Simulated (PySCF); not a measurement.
## Trend along the halogens: MAl molecules

HF with double-zeta basis sets in PySCF, for the lowest determinant that a PBE0 search found; no spin–orbit coupling. De refers to high-spin ground-configuration atoms. A positive dipole means M(−)Al(+).

| M | basis | reference | state (unpaired electrons) | Re (Å) | ωe (cm⁻¹) | De (eV) | μ (D) |
| --- | --- | --- | --- | --- | --- | --- | --- |
| F | def2-SVPD | RHF | singlet (closed shell) | 1.678 | 806 | 5.17 | 1.48 |
| Cl | x2c-SVPall | RHF | singlet (closed shell) | 2.147 | 497 | 3.98 | 1.43 |
| Br | x2c-SVPall | RHF | singlet (closed shell) | 2.317 | 380 | 3.51 | 1.71 |
| I | def2-SVP | RHF | singlet (closed shell) | 2.572 | 311 | 2.88 | 2.25 |
| At | def2-SVP | RHF | singlet (closed shell) | 2.669 | 284 | 2.58 | 2.19 |

The shortest bond is that of AlF (1.678 Å), the longest that of AlAt (2.669 Å). AlF is bound most strongly (5.17 eV) and AlAt least (2.58 eV).

The rows differ in basis set, which adds steps of its own.

Down a group the atoms grow and get heavier, so bonds lengthen and wavenumbers fall; this series shows no clear exception.

Spin–orbit coupling is left out, which matters for elements this heavy, above all for dissociation energies. Where the molecule has an RHF reference, its open-shell atoms are computed with UHF. Hartree–Fock leaves out correlation, which carries a large part of most bond energies and some tenths to 1 eV of ionisation energies.
